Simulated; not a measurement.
Consider the ligand exchange at the Si–C bond: `C=C([SiH3])OC` + `OC(O)=S` → `OC(=S)O[SiH3]` + `C=COC`.

Calculated with an electronic-structure code (gas phase, PBE0-D4/def2-TZVP geometries, no zero-point term in ΔE). CCSD(T)/CBS adds triple-zeta CCSD(T) − MP2 to the extrapolated MP2 energy (def2 sets, frozen cores). Functionals use def2-TZVPP. Each species was taken in one conformer, which may not be the lowest.

CCSD(T)/CBS gives -102.1 kJ/mol.

Q: Another level gave -105.5 kJ/mol. Which?
A. HF/def2-TZVPP
B. ωB97X-V/def2-TZVPP
C. PBE0-D4/def2-TZVPP
D. SCS-MP2/def2-TZVPP

A: D. SCS-MP2/def2-TZVPP -105.5, PBE0-D4 -95.2, ωB97X-V -100.9, HF/def2-TZVPP -114.2 kJ/mol.

Largest T1 diagnostic among the species: 0.016.

From PBE to PBE0 (25 % exact exchange), in def2-TZVPP and without D4, ΔE moves by −5.1 kJ/mol. In def2-TZVPP, CCSD(T) changes the Hartree–Fock value by +12.8 kJ/mol (the triples alone add +1.7 kJ/mol) and MP2 changes it by +10.2 kJ/mol.

CCSD(T)/CBS has its own doubt, a few kJ/mol and more with outer-core shells, so smaller differences from it don't rank the levels.

Wall times of runs on species here (6 to 13 atoms): PBE0-D4/def2-TZVPP single point (4 runs), 1.2 to 3.2 s each; CCSD(T)/def2-TZVPP single point (4 runs), 15 s to 2.9 min each. They ran on 2 to 4 threads of various Arm Neoverse and Intel Xeon processors (where recorded). Some hosts were shared, so the times are rough. The program was a development build.
